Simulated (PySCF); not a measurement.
# Electronic absorption of C5H5F3O2

C₅H₅F₃O₂.
SMILES: `FC(F)C(C(=O)OCF)=C`

Method: PySCF, TDDFT PBE0/def2-SVPD, vertical, gas phase, core orbitals frozen in the response. Geometry: GFN2-xTB, one conformer, isolated molecule. Torsions of this conformer, `[CH2:1]=[C:2]([C:3](=[O:4])[O:5][CH2:6][F:7])[CH:8]([F:9])[F:10]`: C1–C2–C3–O4 -163°, C2–C3–O5–C6 -175°, C3–O5–C6–F7 95°, C1–C2–C8–F9 25°.

| state | E (eV) | ν̃ (cm⁻¹) | f | main configurations (H = HOMO, L = LUMO) |
| --- | --- | --- | --- | --- |
| S1 | 4.96 | 40040 | 0.0006 | H→L (77%), H-1→L (19%) |
| S2 | 6.35 | 51250 | 0.179 | H-1→L (56%), H-3→L (18%), H→L (10%) |
| S3 | 6.58 | 53100 | 0.097 | H-3→L (61%), H-1→L (15%), H-4→L (12%) |
| S4 | 6.78 | 54720 | 0.037 | H-2→L (63%), H-4→L (21%), H-3→L (8%) |
| S5 | 6.96 | 56130 | 0.048 | H-4→L (59%), H-2→L (26%), H-3→L (8%) |
| S6 | 7.73 | 62350 | 0.0050 | H-5→L (44%), H→L+2 (26%), H-7→L (11%) |

Triplets (Tamm–Dancoff): T1 3.82 eV, H-1→L (66%), H→L (28%); T2 4.53 eV, H→L (66%), H-1→L (27%).

The lowest singlet comes at 250 nm (479 kJ/mol) in the ultraviolet; it is very weak; its leading configuration is HOMO→LUMO (77%). The most intense listed level is S2 at 6.35 eV (195 nm, f = 0.179), 1.39 eV above S1. Löwdin shares by element: HOMO oxygen 58%, carbon 24% or more (atoms not listed hold the other 18%); LUMO carbon 66% or more, oxygen 16% or more (atoms not listed hold the other 18%). Orbital energies (eV): HOMO-3 -10.23, HOMO-2 -10.08, HOMO-1 -9.11, HOMO -9.00, LUMO -2.24, LUMO+1 0.51, LUMO+2 0.60. Of the 6 states listed, 4 reach f = 0.01 and none stays under 0.0005. Weighted by f, the mean energy of these states is 6.55 eV. Only the lowest 6 singlets were computed, as vertical energies without vibronic structure.

Time: 60 s of wall time (grids of density and orbitals included); peak memory 1.0 GiB. Hardware: Arm Neoverse V1, one thread, no GPU (shared host).
